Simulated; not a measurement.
Reactions of C2H4AlF (`C=[CH][AlH][F]`).

Isolated molecules relaxed with PBE0-D4/def2-TZVP; ΔE leaves out vibrations. CCSD(T)/CBS adds triple-zeta CCSD(T) − MP2 to the extrapolated MP2 energy (def2 sets, frozen cores). This one scheme is used for every species. Functionals use def2-TZVPP. B3LYP here is the variant with VWN-RPA as its local correlation; programs differ in this. Elements past krypton have def2 core potentials. For Br, Ga, Ge, Mo, Se outer-core shells are correlated without core-valence functions, which leaves a few kJ/mol of doubt a bond. Scalar relativity is left out up to krypton. Each species was taken in one conformer, which may not be the lowest.

| reaction | CCSD(T)/CBS(def2) (eV) |
| --- | --- |
| `C=[CH][AlH][F]` + `OBOCF` → `C=[CH][Al]([F])[F]` + `COBO` | -2.52 |
| `C=[CH][AlH][F]` + `N=C=O` → `O=C=[N][AlH][F]` + `C=C` | -1.42 |
| `C=[CH][AlH][F]` + `Cl[SiH2]BBr` → `C=[CH][AlH][SiH2]Cl` + `FBBr` | ? |
| `C=[CH][AlH][F]` + `C=CCN[SiH3]` → `C=CCN([SiH3])C=C` + `[F][AlH2]` | ? |
| `C=[CH][AlH][F]` + `FCCF` → `[F][AlH][F]` + `C=CCCF` | ? |
| `C=[CH][AlH][F]` + `[CH3][GeH]([OH])[SeH]` → `C=[CH][AlH][OH]` + `[CH3][GeH]([F])[SeH]` | 0.25 |
| `C=[CH][AlH][F]` + `[F][Mo](=[S])(=[S])[Cl]` → `C=[CH][AlH][Cl]` + `[F][Mo]([F])(=[S])=[S]` | 0.47 |
| `C=[CH][AlH][F]` + `C[NH][Ga]([F])[F]` → `C[NH][AlH][F]` + `C=[CH][Ga]([F])[F]` | -0.56 |
| `C=[CH][AlH][F]` + `[SiH3]CBS` → `C=[CH][AlH][CH2][SiH3]` + `FBS` | 0.75 |
| `C=[CH][AlH][F]` + `C#CCO` → `C#CCOC=C` + `[F][AlH2]` | 0.64 |

**Question.** Fill in the missing values. (An estimate is asked.)

**Answer.** Computed: `C=[CH][AlH][F]` + `Cl[SiH2]BBr` → `C=[CH][AlH][SiH2]Cl` + `FBBr`: +0.37 eV; `C=[CH][AlH][F]` + `C=CCN[SiH3]` → `C=CCN([SiH3])C=C` + `[F][AlH2]`: +0.42 eV; `C=[CH][AlH][F]` + `FCCF` → `[F][AlH][F]` + `C=CCCF`: -2.47 eV.

Largest T1 diagnostic: 0.025, for `[F][Mo]([F])(=[S])=[S]`.

Wall-clock times of runs on species here (4 to 18 atoms): PBE0-D4/def2-TZVPP single point (30 runs), 0.3 to 12 s each on 2 to 4 threads, plus one NVIDIA H100 GPU for one of the runs; PBE0-D4/def2-TZVP vibrational analysis (26 runs), 3 s to 6.6 min each on 2 to 4 threads. They ran on various AMD EPYC, Arm Neoverse and Intel Xeon processors (where recorded). Some hosts and some GPUs were shared, so the times are rough. The program was a development build.
